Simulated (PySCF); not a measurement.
**Solvent effects on NMR parameters**

Geometry (Å), atoms numbered from 1 in this order:
```xyz
20

Si    1.791    1.171    0.731
P     1.738   -0.365   -0.921
Si    2.574   -2.081    0.282
Si   -0.448   -0.926   -0.736
C    -1.502    0.572   -1.075
C    -2.922    0.634   -0.565
C    -1.880    1.505    0.052
H     1.267    2.467    0.209
H     0.996    0.771    1.936
H     3.217    1.352    1.142
H     4.044   -1.876    0.448
H     2.336   -3.344   -0.481
H     1.948   -2.210    1.636
H    -0.696   -2.025   -1.719
H    -0.784   -1.430    0.637
H    -1.327    1.053   -2.045
H    -3.305   -0.209    0.020
H    -3.671    1.098   -1.214
H    -1.542    1.263    1.065
H    -1.901    2.576   -0.163
```

GIAO PBE0/pcSseg-1 in PySCF 2.14.0 with density-fitted response routines on one PBE0-D3(BJ)/def2-SVP conformer, non-relativistic, equivalent nuclei averaged. Solvents enter as an IEF-PCM continuum (benzene with ε = 2.3, tetrahydrofuran with ε = 7.4) around the gas-phase geometry. Shifts are referred to TMS computed in the same medium.

Gas phase, δ in ppm: Si4 -17.2, Si1/Si3 -67.0, C6/C7 5.5, C5 -5.7, H8/H9/H10/H11/H12/H13 4.10, H14/H15 4.08, H18/H20 0.74, H17/H19 0.29, H16 -0.28. Dipole moment 1.55 D.

(1) How does each δ change in the continuum?

(2) Which nuclei move most (in ppm), and what does the model miss?

Results:

(1) 
```tsv
atoms	environment	Δδ, benzene	Δδ, tetrahydrofuran
Si4	silicon bonded to C, P, 2 H	-0.1	-0.2
Si1/Si3	silicon bonded to P, 3 H	0.0	0.0
C6/C7	three-membered-ring carbon	+0.1	+0.3
C5	three-membered-ring carbon	+0.3	+0.6
H8/H9/H10/H11/H12/H13	hydrogen on a silicon bonded to P	0.00	0.00
H14/H15	hydrogen on a silicon bonded to C, P	-0.02	-0.03
H18/H20	hydrogen on a three-membered-ring carbon	+0.04	+0.08
H17/H19	hydrogen on a three-membered-ring carbon	+0.03	+0.06
H16	hydrogen on a three-membered-ring carbon	+0.07	+0.12
```

Changes are relative to the gas phase. The dipole moment becomes 1.75 D in benzene, 1.95 D in tetrahydrofuran.

(2) C5 (three-membered-ring carbon, +0.6 ppm) in tetrahydrofuran. A continuum only polarises the solute; specific hydrogen bonds, the anisotropy of aromatic solvents and changes of geometry or conformer are outside it.

Timing: 3 timed runs behind this (PBE0/pcSseg-1 NMR shielding; inputs of 20 atoms) took 31 to 35 s of wall time each, on one thread of Intel Xeon 6975P-C. The hosts were shared, so the times are rough.
